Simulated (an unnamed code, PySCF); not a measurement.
Reaction 3 R1 + R2 + 2 R3 → 5 P1 + P2, each structure at its B3LYP-D3(BJ)/def2-SVP stationary point, reached from a drawn start (curvature not checked).
R1: CH4 (SMILES C), charge 0, multiplicity 1.
P1: H2 (SMILES [H][H]), charge 0, multiplicity 1.
R2: NH3 (SMILES N), charge 0, multiplicity 1.
R3: SiH4 (SMILES [SiH4]), charge 0, multiplicity 1.
P2: C3H13NSi2 (SMILES C[Si](C)(C)N[SiH3]), charge 0, multiplicity 1.

P less R. No zero-point or thermal terms. One arrangement of each flexible species, with no search for the lowest.

Cores are frozen in the correlated methods. CBS: X⁻³ extrapolation of the correlation energy, Hartree–Fock from the larger set.

Programs: the unnamed code with Gaussian orbitals; PySCF for the D3/D4 terms. Each number belongs to the level named beside it.

PBE/def2-TZVPP gives 43.1 kJ/mol for the reaction energy.

### Question
Where do these levels fall relative to PBE: PBE-D3(BJ)/def2-TZVPP, r2SCAN/def2-TZVPP, PBE0/def2-TZVPP, wB97M-V/def2-TZVPP, MP2/CBS(cc-pV(T+d)Z, cc-pV(Q+d)Z), MP2/CBS(cc-pV(T+d)Z, cc-pV(Q+d)Z) + ΔCCSD(T)/cc-pV(D+d)Z.

### Answer
PBE-D3(BJ)/def2-TZVPP -26.8; r2SCAN/def2-TZVPP -28.8; PBE0/def2-TZVPP 5.4; wB97M-V/def2-TZVPP -31.6; MP2/CBS(cc-pV(T+d)Z, cc-pV(Q+d)Z) -64.7; MP2/CBS(cc-pV(T+d)Z, cc-pV(Q+d)Z) + ΔCCSD(T)/cc-pV(D+d)Z -30.7 kJ/mol. 1 of 6 lie above PBE; the widest gap is to MP2/CBS(cc-pV(T+d)Z, cc-pV(Q+d)Z).
